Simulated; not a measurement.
The numbers below are computed, except where a source is named.
Problem. The mean radii <r> (bohr) of the occupied orbitals of an atom or ion are listed with their occupations. Code: a radial shooting solver on a logarithmic mesh with Libxc functionals. Model: Dirac Kohn-Sham, BLYP, spin-unpolarised, spherical densities, finite nucleus; Fermi nuclear charge, rms radius of each element as measured or else 0.836 A^(1/3) + 0.57 fm.

| orbital | occ. | <r> |
|---|---|---|
| 1s1/2 | 2 | 0.01070 |
| 2s1/2 | 2 | 0.04394 |
| 2p1/2 | 2 | 0.03454 |
| 2p3/2 | 4 | 0.04705 |
| 3s1/2 | 2 | 0.1157 |
| 3p1/2 | 2 | 0.1074 |
| 3p3/2 | 4 | 0.1297 |
| 3d3/2 | 4 | 0.1108 |
| 3d5/2 | 6 | 0.1171 |
| 4s1/2 | 2 | 0.2487 |
| 4p1/2 | 2 | 0.2446 |
| 4p3/2 | 4 | 0.2860 |
| 4d3/2 | 4 | 0.2780 |
| 4d5/2 | 6 | 0.2894 |
| 4f5/2 | 6 | 0.2696 |
| 4f7/2 | 8 | 0.2749 |
| 5s1/2 | 2 | 0.4972 |
| 5p1/2 | 2 | 0.5078 |
| 5p3/2 | 4 | 0.5919 |
| 5d3/2 | 4 | 0.6344 |
| 5d5/2 | 6 | 0.6612 |
| 6s1/2 | 2 | 1.051 |
| 6p1/2 | 2 | 1.137 |
| 5f5/2 | 6 | 0.8174 |
| 6p3/2 | 4 | 1.369 |
| 5f7/2 | 8 | 0.8386 |
| 6d3/2 | 2 | 1.762 |
| 7s1/2 | 1 | 2.362 |

Name the element and its charge. Open shells, if any, fill j = l - 1/2 first.

Solution. Z = 107, bohrium, charge +4: Bh4+ in [Rn] 5f14 6d2 7s1. The 1s radius gives Z: for a bare nucleus <r> = (2 gamma + 1)/(2Z) with gamma = sqrt(1 - (Z/c)^2), 0.01051 bohr for Z = 107, and screening makes it slightly larger (0.01070 here). The occupations add up to 103, and the charge is Z minus that.

Run time: the run behind this needed 0.23 s of wall time on one thread of Intel Xeon Platinum 8488C. The host was shared with other jobs.
